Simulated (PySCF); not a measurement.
Finite-field polarisability of Am⁺ (americium, charge +1)

[Rn] 5f7 7s1, high-spin 9S determinant. All numbers are calculated (PySCF 2.14, the spin-free X2C one-electron Hamiltonian (Gaussian nucleus), in ANO-RCC-VTZP). Frozen: [Xe] 4f14 5d10. Energy changes in a uniform field (μhartree):

| axis | F (au) | HF | MP2 | CCSD | CCSD(T) |
| --- | --- | --- | --- | --- | --- |
| x | 0.0015 | -98.835 | -52.868 | -74.495 | -70.871 |
| x | 0.003 | -395.711 | -211.658 | -298.210 | -283.680 |

(1) Derive α along x at CCSD(T) from the two fields.

(2) And the mean polarisability at each level?

The basis has no added diffuse functions, which lowers α.

## Answers

(1) With ΔE = −αF²/2 − γF⁴/24, α = −(16 ΔE(F) − ΔE(2F))/(6F²) = 62.98 bohr³.

(2) HF 87.83, MP2 46.98, CCSD 66.20, CCSD(T) 62.98 bohr³.

Timing: the PySCF run behind this needed 4.9 min on one thread of Intel Xeon Platinum 8175M. The host was shared, so the time is rough. Work shared with other runs, such as the integrals, isn't counted.
